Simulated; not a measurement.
Reactions of H$_{6}$MgO$_{2}$Si$_{2}$ (`[SiH3][O][Mg][O][SiH3]`).

Program: an electronic-structure code. Geometries: PBE0-D4/def2-TZVP. ΔE: electronic, gas phase. CBS: MP2 limit from def2 TZ/QZ plus the TZ coupled-cluster correction, frozen cores. This one scheme is used for every species, atoms too. Functionals use def2-TZVPP. B3LYP here is the variant with VWN-RPA as its local correlation; programs differ in this. No spin–orbit coupling; open shells (•) take unrestricted orbitals. Spin–orbit coupling would lower the free atoms: a little for O, Si. Bonds to Ge, Mg, Zn are less sure, by a few kJ/mol each and by 10 to 20 or more in all where they break to atoms, as the def2 sets lack core-valence functions. Scalar relativity is left out up to krypton. Each species was taken in one conformer, which may not be the lowest.

```csv
reaction,B3LYP-D4 (eV),MP2/CBS(def2) (eV),B2PLYP (eV),CCSD/CBS(def2) (eV),CCSD(T)/CBS(def2) (eV)
`[SiH3][O][Mg][O][SiH3]` + H–F → `[F][Mg][O][SiH3]` + silanol,-0.27,-0.14,-0.27,-0.15,-0.15
`[SiH3][O][Mg][O][SiH3]` + `CS[CH2][ZnH]` → `C[S][Mg][O][SiH3]` + `[SiH3]O[CH2][ZnH]`,1.04,1.31,1.09,1.19,1.20
`[SiH3][O][Mg][O][SiH3]` + `[AlH2][NH][SiH3]` → `[AlH2][N]([SiH3])[SiH3]` + `[OH][Mg][O][SiH3]`,0.71,0.71,0.77,0.77,0.73
`[SiH3][O][Mg][O][SiH3]` + CH₃SH → `C[S][Mg][O][SiH3]` + silanol,0.42,0.48,0.44,0.50,0.47
`[SiH3][O][Mg][O][SiH3]` → 6 H• + Mg (atom) + 2 O• + 2 Si•,37.71,39.05,37.50,37.99,38.40
`[SiH3][O][Mg][O][SiH3]` + `NC(O)(O)F` → `NC(O)(F)O[SiH3]` + `[OH][Mg][O][SiH3]`,0.39,0.43,0.43,0.46,0.45
`[SiH3][O][Mg][O][SiH3]` + `C1O[SiH2]O1` → `[SiH3]C1O[SiH2]O1` + `[OH][Mg][O][SiH3]`,1.46,1.55,1.54,1.58,1.54
`[SiH3][O][Mg][O][SiH3]` + `[OH][GeH2][OH]` → `[OH][GeH2][O][SiH3]` + `[OH][Mg][O][SiH3]`,0.14,0.19,0.18,0.20,0.21
`[SiH3][O][Mg][O][SiH3]` + acetaldehyde → `CC(=O)[SiH3]` + `[OH][Mg][O][SiH3]`,1.45,1.55,1.52,1.57,1.52
`[SiH3][O][Mg][O][SiH3]` + `N=C(N)O` → `N=C(N)O[SiH3]` + `[OH][Mg][O][SiH3]`,0.39,0.44,0.43,0.47,0.45
```

Largest T1 diagnostic: 0.015, for `CC(=O)[SiH3]`.

Wall times of runs on species here (2 to 12 atoms): PBE0-D4/def2-TZVPP single point (21 runs), 0.15 to 6 s each on 2 to 4 threads; B3LYP-D4/def2-TZVPP single point (21 runs), 0.25 to 8.5 s each on 2 to 4 threads; CCSD(T)/def2-TZVPP single point (19 runs), 0.25 s to 8.2 min each on 2 to 4 threads, plus one NVIDIA H100 GPU for one of the runs; PBE0-D4/def2-TZVP vibrational analysis (18 runs), 1.2 s to 2.2 min each on 2 to 4 threads, plus one NVIDIA H100 GPU for one of the runs. They ran on various AMD EPYC, Arm Neoverse and Intel Xeon processors (where recorded). Some hosts and some GPUs were shared, and the program was a development build.
